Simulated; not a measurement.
Consider the ligand exchange at a Ge–C bond: `[CH3][GeH2][CH]=N` + `C#CO` → `C#C[O][GeH2][CH3]` + `C=N`.

Gas-phase electronic energies from the program, PBE0-D4/def2-TZVP geometries. CBS: MP2 limit from def2 TZ/QZ plus the TZ coupled-cluster correction, frozen cores. This one scheme is used for every species. Functionals use def2-TZVPP. B3LYP here is the variant with VWN-RPA as its local correlation; programs differ in this. For Ge outer-core shells are correlated without core-valence functions, which leaves a few kJ/mol of doubt a bond. Scalar relativity is left out up to krypton. One conformer a species, not always the lowest.

`[CH3][GeH2][CH]=N`:

Cartesian coordinates in Å:
```
C 0.177 -1.311 0.755
Ge -0.089 -0.311 -0.899
C -0.158 1.612 -0.453
N -0.053 2.109 0.707
H 1.115 -1.023 1.232
H 0.217 -2.380 0.540
H -0.644 -1.132 1.450
H 1.065 -0.558 -1.890
H -1.406 -0.717 -1.588
H -0.300 2.326 -1.272
H 0.077 1.385 1.418
```

`C#CO`:

```xyz
5

C     0.749   -0.331   -0.754
C     0.007   -0.083    0.154
O    -0.763    0.132    1.181
H     1.404   -0.547   -1.562
H    -1.397    0.830    0.981
```

`C#C[O][GeH2][CH3]`:

Cartesian coordinates in Å:
```
C -0.846 -2.436 0.740
C -0.147 -1.504 1.042
O 0.595 -0.509 1.371
Ge 1.090 0.649 0.036
C -0.539 1.297 -0.779
H -1.456 -3.272 0.502
H 1.887 1.697 0.819
H 1.970 -0.172 -0.918
H -1.133 0.447 -1.115
H -1.117 1.875 -0.058
H -0.305 1.929 -1.638
```

`C=N`:

Z-matrix (Å, degrees):
```
C
N 1 1.261
H 1 1.096 2 124.9
H 1 1.092 2 118.8 3 -180.0
H 2 1.021 1 111.0 3 -0.0
```

```tsv
level	ΔE (kJ/mol)	difference from CCSD(T)/CBS
PBE0-D4	-64.8	4.2
B3LYP-D4	-73.1	-4.1
ωB97X-V	-72.2	-3.2
ωB97M-V	-69.7	-0.7
r2SCAN	-69.8	-0.8
PBE0	-64.3	4.7
HF/def2-TZVPP	-87.6	-18.6
MP2/def2-TZVPP	-74.0	-5.0
SCS-MP2/def2-TZVPP	-77.1	-8.1
CCSD(T)/def2-TZVPP	-70.5	-1.5
HF/def2-QZVPP	-88.9	-19.9
MP2/def2-QZVPP	-73.5	-4.5
SCS-MP2/def2-QZVPP	-76.7	-7.7
HF/CBS(def2)	-89.0	-20.0
MP2/CBS(def2)	-72.5	-3.5
CCSD/CBS(def2)	-70.2	-1.2
CCSD(T)/CBS	-69.0	0
```

Largest T1 diagnostic among the species: 0.013.

From PBE to PBE0 (25 % exact exchange), in def2-TZVPP and without D4, ΔE moves by −3.0 kJ/mol. In def2-TZVPP, CCSD(T) changes the Hartree–Fock value by +17.1 kJ/mol (the triples alone add +1.2 kJ/mol) and MP2 changes it by +13.7 kJ/mol.

CCSD(T)/CBS has its own doubt, a few kJ/mol and more with outer-core shells, so smaller differences from it don't rank the levels.

Wall-clock times of runs on species here (5 to 11 atoms): PBE0-D4/def2-TZVPP single point (4 runs), 0.45 to 2.8 s each on 2 to 4 threads; B3LYP-D4/def2-TZVPP single point (4 runs), 0.65 to 4.4 s each on 2 to 4 threads; wB97M-V/def2-TZVPP single point (4 runs), 1.7 to 11 s each on 2 to 4 threads; PBE0-D4/def2-TZVP vibrational analysis (2 runs), 10 to 11 s each on 2 to 4 threads; MP2/def2-QZVPP single point (2 runs), 23 to 25 s each on 4 threads; CCSD(T)/def2-TZVPP single point (4 runs), 2.5 s to 4 min each on 2 to 4 threads. They ran on Arm Neoverse V1 or Arm Neoverse V2 (where recorded). Some hosts were shared, and the program was a development build.
